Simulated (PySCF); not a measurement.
Two species compared at the same levels of theory.

First species: C4H10GeO.
Z-matrix (Å and degrees, PBE0-D3(BJ)/def2-SVP geometry), rows numbered from 1:
```
C 
O   1  1.3965
Ge  2  1.7840  1  121.75
C   3  1.9618  2  113.51  1   173.11
C   4  1.5511  3   88.02  2   129.75
C   5  1.5505  4  102.89  3   -19.81
H   1  1.1082  2  112.82  3   -47.82
H   1  1.1074  2  112.60  3    74.05
H   1  1.1024  2  108.79  3  -166.93
H   3  1.5480  2  107.31  1    36.67
H   4  1.1015  3  108.48  2    16.98
H   4  1.0985  3  121.57  2  -109.95
H   5  1.1030  4  114.00  3  -143.90
H   5  1.1022  4  109.64  3    96.80
H   6  1.1016  3  108.98  2   -12.49
H   6  1.0989  3  121.83  2   115.18
```

Second species: C2H4O3S2.
SMILES: `CC(=S)S(=O)(=O)O`

Levels: CAM-B3LYP/def2-SVPD for dipole moment, HOMO energy, LUMO energy, HOMO–LUMO gap, static isotropic polarisability and electronic spatial extent ⟨r²⟩ about the centre of nuclear charge; TDDFT CAM-B3LYP/def2-SVPD for lowest singlet excitation; PBE0-D3(BJ)/def2-SVP for rotational constant A and rotational constant C. Geometries: PBE0-D3(BJ)/def2-SVP. Each species is one conformer at its optimised geometry, gas phase, non-relativistic unless stated. Electronic properties by PySCF.

Dipoles, sizes and rotational constants follow the conformer. The torsions of the flexible species, by atom-mapped SMILES:
- `[CH3:1][O:2][GeH:3]1[CH2:4][CH2:5][CH2:6]1`: C1–O2–Ge3–C4 173°
- `[CH3:1][C:2](=[S:3])[S:4](=[O:5])(=[O:6])[OH:7]`: C1–C2–S4–O5 36°, H–O7–S4–C2 -97°

Values for the first species:

| Quantity | Value |
| --- | --- |
| Dipole moment | 1.13 D |
| HOMO energy | -8.66 eV |
| LUMO energy | 1.25 eV |
| HOMO–LUMO gap | 9.91 eV |
| Lowest singlet excitation | 6.71 eV |
| Static isotropic polarisability | 81.1 au |
| Electronic spatial extent ⟨r²⟩ about the centre of nuclear charge | 924 bohr² |
| Rotational constant A | 6.148 GHz |
| Rotational constant C | 1.455 GHz |

(1) Estimate the same properties for the second species, and the change in each.

## Answers

(1) 
```
                                                         property      first     second  second less first
                                                    dipole moment     1.13 D     3.53 D            +2.40 D
                                                      HOMO energy   -8.66 eV   -8.82 eV           -0.16 eV
                                                      LUMO energy    1.25 eV   -2.30 eV           -3.55 eV
                                                    HOMO–LUMO gap    9.91 eV    6.52 eV           -3.39 eV
                                        lowest singlet excitation    6.71 eV    2.27 eV           -4.44 eV
                                  static isotropic polarisability    81.1 au    76.0 au            -5.1 au
electronic spatial extent ⟨r²⟩ about the centre of nuclear charge  924 bohr²  972 bohr²          +48 bohr²
                                            rotational constant A  6.148 GHz  2.799 GHz         -3.349 GHz
                                            rotational constant C  1.455 GHz  1.284 GHz         -0.171 GHz
```

On the first: The 10 singlets span 6.71 to 8.14 eV, and their oscillator strengths add up to 0.30. The dipole matches unit charges of opposite sign 0.23 Å apart (1 e·Å = 4.8032 D). Relativistic effects, spin–orbit coupling among them, are left out although an element past zinc is present.

On the second: The polarisability is 11.26 Å³ as a volume (1 au = 0.148185 Å³), or 1.06 au for each of the 72 electrons. 1 of the 6 computed singlets lies in the visible range (750 to 380 nm, 1.65 to 3.26 eV), with an oscillator strength of 0.000.

Wall times with 11 to 16 atoms in the input: PBE0-D3(BJ)/def2-SVP geometry optimisation (2 runs), 74 to 85 s each; TDDFT CAM-B3LYP/def2-SVPD (2 runs), 39 s to 3.9 min each. They ran on one thread of Arm Neoverse V1 (where recorded). Each time covers all that its run computed. Some hosts were shared, so the times are rough.
